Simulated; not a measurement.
Reactions of C$_{2}$H$_{6}$Si$_{2}$ (`[SiH3]C1=C[SiH2]1`).

Calculated with an electronic-structure code (gas phase, PBE0-D4/def2-TZVP geometries, no zero-point term in ΔE). CCSD(T)/CBS is the MP2 limit (def2-TZVPP, def2-QZVPP) plus CCSD(T) − MP2 in def2-TZVPP, frozen cores. This one scheme is used for every species, atoms too. Open shells (•) are unrestricted, without spin–orbit coupling. Spin–orbit coupling would lower the free atoms: a little for C, Si. Elements past krypton have def2 core potentials. For Ge, In outer-core shells are correlated without core-valence functions, so the limit isn't a true one: a few kJ/mol of doubt a bond, and 10 to 20 or more in all where bonds break to atoms. Scalar relativity is left out up to krypton. Each species was taken in one conformer, which may not be the lowest. Close contacts that the SMILES don't draw, and that count in the energies: O···B 1.68 Å in `BCO`.

Order these by ΔE at CCSD(T)/CBS, lowest first. (Best estimate.)
A. `[SiH3]C1=C[SiH2]1` + H₂ → `C1=C[SiH2]1` + SiH₄
B. `[SiH3]C1=C[SiH2]1` + NH₃ → `NC1=C[SiH2]1` + SiH₄
C. `[SiH3]C1=C[SiH2]1` + `B[SiH](O)F` → `B[SiH](O)[SiH3]` + `FC1=C[SiH2]1`
D. `[SiH3]C1=C[SiH2]1` + `N[CH2][GeH3]` → `[SiH3]N[CH2][GeH3]` + `C1=C[SiH2]1`
E. `[SiH3]C1=C[SiH2]1` + `[NH2][In]([OH])[SH]` → `[NH2][In]([SH])[O][SiH3]` + `C1=C[SiH2]1`
F. `[SiH3]C1=C[SiH2]1` → 2 C• + 6 H• + 2 Si•
G. `[SiH3]C1=C[SiH2]1` + `N=C(N)O` → `N/C(O)=N\[SiH3]` + `C1=C[SiH2]1`
H. `[SiH3]C1=C[SiH2]1` + `BCO` → `BCO[SiH3]` + `C1=C[SiH2]1`

E (-0.91 eV), H (-0.67 eV), G (-0.46 eV), D (-0.25 eV), A (0.00 eV), B (+0.53 eV), C (+2.64 eV), F (+36.00 eV).

Largest T1 diagnostic: 0.015, for `[NH2][In]([OH])[SH]`.

Wall-clock times of runs on species here (2 to 13 atoms): PBE0-D4/def2-TZVPP single point (17 runs), 0.05 to 15 s each; PBE0-D4/def2-TZVP vibrational analysis (15 runs), 0.15 s to 2.7 min each. They ran on 2 to 4 threads of various AMD EPYC, Arm Neoverse and Intel Xeon processors (where recorded). Some hosts were shared with other jobs. The program was a development build.
